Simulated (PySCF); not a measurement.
H4O4Ti, SMILES [OH][Ti]([OH])([OH])[OH], multiplicity 1. Heavy atoms are numbered as in [Ti:1]([OH:2])([OH:4])([OH:6])[OH:8]. Hydrogens are named by the atom that carries them.

The structure is a stationary point at PBE-D3(BJ)/def2-SVP. The spin state was assumed, not searched. The isomer is the one that the SMILES or the coordinates give; other isomers of the formula were not compared. The values are those of a single conformer.

Level of theory: PySCF with PBE0/def2-TZVP.

Atomic charges (e), one atom of each kind:

| atom | Löwdin | IAO | meta-Löwdin | Mulliken |
|---|---|---|---|---|
| Ti1 | (withheld) | 1.56 | 1.52 | 1.48 |
| O2 (OH) | (withheld) | -0.76 | -0.73 | -0.71 |
| H on O2 | (withheld) | 0.37 | 0.35 | 0.34 |

What belongs in the gaps? (An estimate is asked for; the answer gives what the named calculation found.)


- Ti1, Löwdin: 0.39
- O2 (OH), Löwdin: -0.28
- H on O2, Löwdin: 0.18
